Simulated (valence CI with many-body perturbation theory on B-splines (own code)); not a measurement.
Results of a calculation; reference values are marked as such.
Hyperfine factors and g values of Lr96+

Level of theory: relativistic CI+MBPT: five valence electrons over a frozen Dirac-Fock core [He], a basis of 11 s, 11 p, 10 d, 8 f, 5 g, 2 h functions for each j, with the one-electron correlation potential Σ1, the two-electron term Σ2, the three-electron term Σ3, Breit, model QED; selected CI, second order for the rest, scaled by the run's own slope (own B-spline code, finite nucleus).

No measured spectrum was set against this ion. As an estimate, large intervals hold to a few tenths of a per cent, small ones and those within an open d or f shell to about a per cent. Among the levels kept, up to 7000 cm⁻¹ of a level comes from second order outside the variational space, and about a tenth of that is noise between levels of different J, which matters for small intervals.

A/g_I is the dipole constant over the nuclear g factor μ/I (μ in nuclear magnetons, uniformly magnetised nucleus), B/Q the quadrupole constant per barn. Both hold the static response of the core; the bare values leave it out. Large factors of s and p1/2 electrons are usually good to 5 to 10 %; those of open d and f shells near neutrality can be off by tens of per cent, and small factors of p3/2, d and f electrons come from cancelling terms and can be off by a factor of two or in sign, in half-filled shells by more. B is blank for J = 1/2, where it vanishes, and for nearly pure S terms. Energies count from the lowest level.

Levels are named by their leading jj configuration (3d3/2^4 stands for four electrons in 3d with j = 3/2), which in mixed levels can hold well under half, so a name can repeat and another be missing. Letters in brackets count levels of one name in rising energy.

```tsv
Level	E (eV)	g	A/g_I (MHz)	A/g_I bare	B/Q (MHz/b)	B/Q bare
(2s^2 2p1/2^2 2p3/2) J=3/2	0	1.266	2490000	2540000	5280000	5280000
(2s^2 2p1/2 2p3/2^2) J=3/2	7029	1.403	-7540000	-7470000	126000	126000
(2s^2 2p1/2 2p3/2^2) J=5/2	7046	1.120	1.26e+07	1.26e+07	-10300	-10300
(2s^2 2p1/2 2p3/2^2) J=1/2	7143	0.553	5.28e+07	5.27e+07		
(2s 2p1/2^2 2p3/2^2) J=5/2	7625	1.392	3.00e+07	2.98e+07	300000	300000
(2s 2p1/2^2 2p3/2^2) J=1/2	7801	1.906	1.40e+08	1.39e+08		
(2s 2p1/2^2 2p3/2^2) J=3/2	7803	1.136	-2.51e+07	-2.48e+07	-255000	-255000
(2s^2 2p3/2^3) J=3/2	14210	1.258	2530000	2580000	-5430000	-5440000
(2s 2p1/2 2p3/2^3) J=3/2 [a]	14715	1.564	2.96e+07	2.94e+07	-4140000	-4150000
(2s 2p1/2 2p3/2^3) J=5/2	14756	1.243	4.03e+07	4.00e+07	-5650000	-5660000
(2s 2p1/2 2p3/2^3) J=3/2 [b]	14884	0.949	443000	639000	-2030000	-2030000
(2s 2p1/2 2p3/2^3) J=1/2	14884	1.298	-6.05e+07	-5.99e+07		
(2p1/2^2 2p3/2^3) J=3/2	15543	1.262	2390000	2500000	-5330000	-5330000
(2s^2 2p1/2^2 3s) J=1/2	16560	1.960	4.05e+07	4.02e+07		
(2s^2 2p1/2^2 3p1/2) J=1/2	16741	0.619	1.62e+07	1.61e+07		
(2s^2 2p1/2^2 3p3/2) J=3/2	18829	1.303	776000	796000	1730000	1730000
(2s^2 2p1/2^2 3d3/2) J=3/2	18961	0.767	441000	441000	319000	320000
(2s^2 2p1/2^2 3d5/2) J=5/2	19422	1.172	146000	146000	303000	305000
(2s 2p3/2^4) J=1/2	21979	1.872	1.42e+08	1.40e+08		
(2p1/2 2p3/2^4) J=1/2	22638	0.553	5.31e+07	5.30e+07		
(2s^2 2p1/2 2p3/2 3s) J=3/2 [a]	23633	1.622	4640000	4610000	3490000	3500000
(2s^2 2p1/2 2p3/2 3s) J=5/2	23647	1.261	2.03e+07	2.02e+07	5260000	5260000
(2s^2 2p1/2 2p3/2 3s) J=1/2	23648	1.264	-2.70e+07	-2.68e+07		
(2s^2 2p1/2 2p3/2 3s) J=3/2 [b]	23660	0.901	1.22e+07	1.23e+07	2950000	2950000
(2s^2 2p1/2 2p3/2 3p1/2) J=1/2	23807	1.707	-1.89e+07	-1.87e+07		
(2s^2 2p1/2 2p3/2 3p1/2) J=3/2 [a]	23811	1.084	9710000	9730000	1040000	1040000
(2s^2 2p1/2 2p3/2 3p1/2) J=5/2	23819	0.994	1.54e+07	1.54e+07	5240000	5250000
(2s^2 2p1/2 2p3/2 3p1/2) J=3/2 [b]	23911	1.261	3960000	4010000	5330000	5330000
(2s 2p1/2^2 2p3/2 3s) J=5/2	24168	1.534	3.77e+07	3.75e+07	5330000	5330000
(2s 2p1/2^2 2p3/2 3s) J=3/2 [a]	24219	1.363	4.21e+07	4.18e+07	2740000	2750000
(2s 2p1/2^2 2p3/2 3s) J=1/2	24326	0.809	-5.62e+07	-5.56e+07		
(2s 2p1/2^2 2p3/2 3s) J=3/2 [b]	24346	1.342	-1.38e+07	-1.35e+07	3840000	3840000
(2s 2p1/2^2 2p3/2 3p1/2) J=5/2	24360	1.268	3.29e+07	3.26e+07	5280000	5280000
(2s 2p1/2^2 2p3/2 3p1/2) J=3/2 [a]	24365	1.591	4.17e+07	4.14e+07	3660000	3660000
(2s 2p1/2^2 2p3/2 3p1/2) J=1/2	24502	1.313	-4.31e+07	-4.26e+07		
(2s 2p1/2^2 2p3/2 3p1/2) J=3/2 [b]	24506	0.936	-1.65e+07	-1.62e+07	2880000	2890000
(2s^2 2p1/2^2 4s) J=1/2	24548	1.918	1.13e+07	1.12e+07		
(2s^2 2p1/2^2 4p1/2) J=1/2	24615	0.641	6580000	6570000		
(2s^2 2p1/2^2 4p3/2) J=3/2	25477	1.317	336000	344000	752000	753000
(2s^2 2p1/2^2 4d3/2) J=3/2	25529	0.781	191000	191000	148000	149000
```

Cost: the run behind this took 1.9 min on one thread of Arm Neoverse V1. The host was shared, so the time is rough.
